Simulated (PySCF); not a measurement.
Series: adamantane-like sesquioxide and sesquichalcogenide cages. Isolated molecules, 0 K electronic values unless said otherwise. Each species was relaxed from one start; no search for lower structures was made at this level. Multiplicities of some members were assumed. In the def2 sets, heavy atoms carry core potentials.

Method: PBE-D3(BJ)/def2-SVP // B3LYP-D3(BJ)/def2-SVP (PySCF). All candidates: neutral, multiplicity 1. 

The LUMO comes out as -5.33 eV. The HOMO–LUMO gap is 0.74 eV and the dipole moment is 0.00 D.

Question: Identify which member has these values.
A. In4O6
B. Al4O6
C. B4O6
D. Bi4O6

Answer: A, In4O6. The others give Bi4O6: -2.00 eV, 3.80 eV, 0.00 D; B4O6: -4.46 eV, 2.74 eV, 0.00 D; Al4O6: -3.80 eV, 2.47 eV, 0.00 D
